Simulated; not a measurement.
`CN(C)[Si](N)(N(C)C)N(C)C` + H₂O → `CN(C)[Si](O)(N(C)C)N(C)C` + NH₃  (formal hydrolysis of the Si–N bond)

Isolated molecules relaxed with PBE0-D4/def2-TZVP; ΔE leaves out vibrations. CCSD(T)/CBS is the MP2 limit (def2-TZVPP, def2-QZVPP) plus CCSD(T) − MP2 in def2-TZVPP, frozen cores. This one scheme is used for every species. Functionals use def2-TZVPP. Each species was taken in one conformer, which may not be the lowest.

```
         level  ΔE (kJ/mol)
       PBE0-D4        -52.8
          PBE0        -56.1
     CAM-B3LYP        -62.3
MP2/def2-TZVPP        -51.8
```

Problem. What does CCSD(T)/CBS give? (Estimate.)

Solution. The calculation gave: -52.4 kJ/mol. The listed levels differ from it by -0.4, -3.7, -9.9, 0.6 kJ/mol.

Largest T1 diagnostic among the species: 0.011.

Leaving LDA and LC-ωPBE aside and taking each functional with its dispersion term where it has one, the values, not all of them listed here, spread over 11.2 kJ/mol, from B97M-V to revPBE-D4. LDA lies +5.9 kJ/mol from PBE without D4. The D4 term adds +5.8 kJ/mol with B3LYP and +3.3 kJ/mol with PBE0; it sums over pairs of atoms, weighted by their polarisabilities, and B3LYP, whose exchange is more repulsive, gets the larger term.

B3LYP here is the variant with VWN-RPA as its local correlation; programs differ in this.

CCSD(T)/CBS has its own doubt, a few kJ/mol and more with outer-core shells, so smaller differences from it don't rank the levels.

Wall times of runs on species here (3 to 31 atoms): PBE0-D4/def2-TZVPP single point (4 runs), 0.2 to 2.3 s each on 2 to 11 threads, plus one NVIDIA H100 GPU for 2 of the runs; CCSD(T)/def2-TZVPP single point (4 runs), 0.3 to 89 s each on 2 to 11 threads, plus one NVIDIA H100 GPU for 2 of the runs. The processor was AMD EPYC 7R13 (where recorded). Some hosts were shared with other jobs. The program was a development build.
